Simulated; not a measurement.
Geometry (Å), basis def2-TZVP:
```xyz
3

O     -0.05244     0.00678    -1.03625
S     -0.02593    -0.01704     0.60329
H      0.83439     0.21841    -1.36259
```

Output of a run of the program:

```
Functional definition: PBE0
integrals: 0.01 GiB planned
466 factors; their error is unknown
mean field: 0.19 GiB planned
mean field evaluation 1: about -12889.8392 eV, gradient 2.8e1 eV
mean field evaluation 2: about -12881.4512 eV, gradient 5.4e1 eV
mean field evaluation 4: about -12892.3345 eV, gradient 1.1e0 eV
mean field evaluation 8: about -12892.3687 eV, gradient 4.5e-2 eV
mean field evaluation 16: about -12892.3687 eV, gradient 4.0e-5 eV
mean field -12892.36874369 eV, -473.7858125692 hartree, gradient 2.5e-5 eV, S^2 0.755153; 1 other end points of the search recorded, 0 dependent functions left out
the calculation of the forces begins
reference -12892.36876121 eV, -473.7858132132 hartree; 13, 12 occupied and 61, 62 virtual orbitals, 466 factors
relax step   1: F+E_penalty+E_count = -12892.36874369 eV  Δ(F+E_penalty+E_count) = +0.000e0 eV  max|allowed force component| = 4.891e-1 eV/Å  Δτ_max = 0.0000 Å  (49 SCF iters, accepted)
these checks for a lower state are left out or cut short: starts, cluster_reference, orbital_swaps, neighbouring_geometries, increment
integrals: 0.01 GiB planned
466 factors; their error is unknown
mean field: 0.19 GiB planned
mean field evaluation 32: about -12892.3716 eV, gradient 9.8e-6 eV
mean field -12892.37158479 eV, -473.7859169777 hartree, gradient 9.8e-6 eV, S^2 0.755153; 0 other end points of the search recorded, 0 dependent functions left out
the calculation of the forces begins
reference -12892.37160228 eV, -473.7859176203 hartree; 13, 12 occupied and 61, 62 virtual orbitals, 466 factors
relax step   2: F+E_penalty+E_count = -12892.37158479 eV  Δ(F+E_penalty+E_count) = -2.841e-3 eV  max|allowed force component| = 2.778e-1 eV/Å  Δτ_max = 0.0059 Å  (39 SCF iters, accepted)
these checks for a lower state are left out or cut short: starts, cluster_reference, orbital_swaps, neighbouring_geometries, increment
integrals: 0.01 GiB planned
466 factors; their error is unknown
mean field: 0.19 GiB planned
mean field -12892.37277576 eV, -473.7859607452 hartree, gradient 9.9e-6 eV, S^2 0.755153; 0 other end points of the search recorded, 0 dependent functions left out
the calculation of the forces begins
reference -12892.37279322 eV, -473.7859613868 hartree; 13, 12 occupied and 61, 62 virtual orbitals, 466 factors
relax step   3: F+E_penalty+E_count = -12892.37277576 eV  Δ(F+E_penalty+E_count) = -1.191e-3 eV  max|allowed force component| = 2.049e-2 eV/Å  Δτ_max = 0.0062 Å  (39 SCF iters, accepted)
these checks for a lower state are left out or cut short: starts, cluster_reference, orbital_swaps, neighbouring_geometries, increment
integrals: 0.01 GiB planned
466 factors; their error is unknown
mean field: 0.19 GiB planned
mean field -12892.37279835 eV, -473.7859615752 hartree, gradient 1.3e-5 eV, S^2 0.755153; 0 other end points of the search recorded, 0 dependent functions left out
the calculation of the forces begins
reference -12892.37281581 eV, -473.7859622169 hartree; 13, 12 occupied and 61, 62 virtual orbitals, 466 factors
relax step   4: F+E_penalty+E_count = -12892.37279835 eV  Δ(F+E_penalty+E_count) = -2.259e-5 eV  max|allowed force component| = 1.294e-2 eV/Å  Δτ_max = 0.0006 Å  (30 SCF iters, accepted)
these checks for a lower state are left out or cut short: starts, cluster_reference, orbital_swaps, neighbouring_geometries, increment
integrals: 0.01 GiB planned
466 factors; their error is unknown
mean field: 0.19 GiB planned
mean field -12892.37281175 eV, -473.7859620677 hartree, gradient 2.6e-5 eV, S^2 0.755152; 0 other end points of the search recorded, 0 dependent functions left out
the calculation of the forces begins
reference -12892.37282922 eV, -473.7859627095 hartree; 13, 12 occupied and 61, 62 virtual orbitals, 466 factors
relax step   5: F+E_penalty+E_count = -12892.37281175 eV  Δ(F+E_penalty+E_count) = -1.340e-5 eV  max|allowed force component| = 2.465e-4 eV/Å  Δτ_max = 0.0010 Å  (29 SCF iters, accepted)
integrals: 0.01 GiB planned
466 factors; their error is unknown
mean field: 0.19 GiB planned
mean field evaluation 64: about -12892.3728 eV, gradient 4.2e-2 eV
mean field -12892.37281175 eV, -473.7859620677 hartree, gradient 2.6e-5 eV, S^2 0.755152; 2 other end points of the search recorded, 0 dependent functions left out
the calculation of the forces begins
reference -12892.37282922 eV, -473.7859627095 hartree; 13, 12 occupied and 61, 62 virtual orbitals, 466 factors
Total energy: -12892.37282922 eV, -473.7859627095 hartree
Atom 0 at    -0.052843     0.006607    -1.032007 Å, force     0.000247     0.000059    -0.000104 eV/Å
Atom 1 at    -0.023019    -0.016165     0.592387 Å, force    -0.000008    -0.000003     0.000036 eV/Å
Atom 2 at     0.831890     0.217704    -1.355937 Å, force    -0.000238    -0.000056     0.000068 eV/Å
Dipole moment:     0.324340     0.078169    -0.161510 e Å
```

Q: Write an input that produces this run.

A: This is not unique; one that fits is 
Input:
```yaml
crystal:
  periodic: [false, false, false]
  atoms:
    - {symbol: O, position_ang: [-0.05243509, 0.00677906, -1.03625493]}
    - {symbol: S, position_ang: [-0.02593212, -0.01703994, 0.60328941]}
    - {symbol: H, position_ang: [0.83439461, 0.21840646, -1.36259117]}
basis:
  gaussian:
    orbitals: def2-TZVP
hamiltonian:
  xc: {name: PBE0}
magnetization: {spin_polarized: true, initial_magnetization: 1}
relax: {f_tol: 0.003, max_steps: 100}
```
